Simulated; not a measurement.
Reaction (substitution at a C–Si bond): `C#C[SiH2]B(C)F` + `[NH2][SnH3]` → `C#C[NH][SnH3]` + `CB(F)[SiH3]`

Program: an electronic-structure code. Geometries: PBE0-D4/def2-TZVP. ΔE: electronic, gas phase. CCSD(T)/CBS adds triple-zeta CCSD(T) − MP2 to the extrapolated MP2 energy (def2 sets, frozen cores). DFT in def2-TZVPP. B3LYP here is the variant with VWN-RPA as its local correlation; programs differ in this. def2 core potentials past Kr. For Sn outer-core shells are correlated without core-valence functions, which leaves a few kJ/mol of doubt a bond. One conformer a species, not always the lowest.

`C#C[SiH2]B(C)F`:

Cartesian coordinates in Å:
```
C 2.070 -1.843 -0.309
C 1.059 -1.331 -0.724
Si -0.474 -0.514 -1.294
B -1.071 0.893 0.067
C -0.321 1.206 1.390
F -2.180 1.564 -0.235
H 2.963 -2.301 0.049
H -1.523 -1.554 -1.476
H -0.211 0.109 -2.620
H 0.717 1.485 1.171
H -0.240 0.293 1.993
H -0.788 1.992 1.987
```

`[NH2][SnH3]`:

```xyz
7

N     0.933   -0.863    0.189
Sn   -0.472    0.597    0.034
H     0.534   -1.776    0.374
H     1.505   -0.951   -0.641
H    -1.299    0.609    1.524
H     0.387    2.044   -0.234
H    -1.587    0.339   -1.246
```

`C#C[NH][SnH3]`:

```xyz
9

C     0.371    1.265   -2.039
C    -0.039    1.020   -0.932
N    -0.429    0.704    0.302
Sn    0.072   -1.105    1.114
H     0.728    1.506   -3.010
H    -1.267    1.168    0.619
H     1.767   -1.107    1.235
H    -0.712   -1.107    2.626
H    -0.491   -2.343    0.086
```

`CB(F)[SiH3]`:

```xyz
10

C     0.442   -1.139   -1.033
B     0.679    0.114   -0.141
F     1.892    0.665   -0.115
Si   -0.744    1.005    1.027
H    -0.370   -0.943   -1.743
H     1.328   -1.460   -1.584
H     0.083   -1.972   -0.417
H    -0.337    0.957    2.460
H    -2.067    0.334    0.897
H    -0.907    2.437    0.648
```

| level | ΔE (kJ/mol) | difference from CCSD(T)/CBS |
| --- | --- | --- |
| PBE-D4 | 63.4 | -19.4 |
| r2SCAN-D4 | 70.3 | -12.5 |
| ωB97X-V | 69.6 | -13.2 |
| ωB97M-V | 74.4 | -8.4 |
| B2PLYP | 74.3 | -8.5 |
| PBE | 63.0 | -19.8 |
| r2SCAN | 69.9 | -12.9 |
| PBE0 | 64.1 | -18.7 |
| B3LYP | 67.1 | -15.7 |
| SCS-MP2/def2-TZVPP | 82.8 | 0.0 |
| CCSD/def2-TZVPP | 79.6 | -3.2 |
| CCSD(T)/def2-TZVPP | 80.8 | -2.0 |
| SCS-MP2/def2-QZVPP | 84.1 | 1.3 |
| HF/CBS(def2) | 71.1 | -11.7 |
| MP2/CBS(def2) | 85.0 | 2.2 |
| CCSD/CBS(def2) | 81.7 | -1.1 |
| CCSD(T)/CBS | 82.8 | 0 |

Largest T1 diagnostic among the species: 0.014.

In def2-TZVPP, CCSD(T) changes the Hartree–Fock value by +9.7 kJ/mol (the triples alone add +1.2 kJ/mol) and MP2 changes it by +11.9 kJ/mol.

CCSD(T)/CBS has its own doubt, a few kJ/mol and more with outer-core shells, so smaller differences from it don't rank the levels.

Wall times of runs on species here (7 to 12 atoms): PBE-D4/def2-TZVPP single point (4 runs), 1.8 to 3.4 s each on 2 to 4 threads; r2SCAN-D4/def2-TZVPP single point (4 runs), 3.7 to 6.5 s each on 2 to 4 threads; B97M-V/def2-TZVPP single point (3 runs), 7 to 12 s each on 2 threads; wB97M-V/def2-TZVPP single point (4 runs), 8.5 to 16 s each on 2 to 4 threads; PBE0-D4/def2-TZVP relaxation (4 runs), 12 to 89 s each on 2 to 4 threads; CCSD(T)/def2-TZVPP single point (4 runs), 31 s to 3.6 min each on 2 to 4 threads. They ran on Arm Neoverse V1 or Arm Neoverse V2 (where recorded). Some hosts were shared, so the times are rough. The program was a development build.
